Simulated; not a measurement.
Total energies of SnH2Me(vinyl) (C₃H₈Sn) from the program at PBE-D4/def2-TZVP, gas phase (1 Eh = 27.2114 eV = 2625.5 kJ/mol). The reference geometry is relaxed at PBE-D4/def2-SVP.

| state | geometry | energy (Eh) |
| --- | --- | --- |
| charge 0 singlet | reference | -333.25355 |
| charge 1 doublet | reference | -332.91250 |
| free Sn atom (triplet) | – | -214.24935 |
| free H atom (doublet) | – | -0.49962 |
| free C atom (triplet) | – | -37.79597 |

In the def2 sets Sn takes a core potential; there is no spin–orbit coupling.

Problem. Work out the vertical ionisation energy to the doublet.

Solution. E(charge 1 doublet) − E(charge 0 singlet) = -332.91250 − (-333.25355) = 0.34105 Eh = 9.28 eV. For comparison, −ε of the highest occupied level is 6.55 eV at this level, 2.73 eV less.

Problem. What is the binding energy per atom against free atoms?

Solution. Atoms: 1 × (-214.24935) + 8 × (-0.49962) + 3 × (-37.79597) = -331.63422 Eh. Binding: -331.63422 − (-333.25355) = 1.61933 Eh = 44.06 eV, or 3.67 eV for each of 12 atoms (no zero-point energy, no counterpoise term).

Timing: of two timed runs behind this (PBE-D4/def2-TZVP single point; inputs of 12 atoms), the shorter needed 6.6 s of wall time and the longer 10 s, on 4 threads of Intel Xeon at 2.5 GHz. The hosts were shared, and the program was a development build.
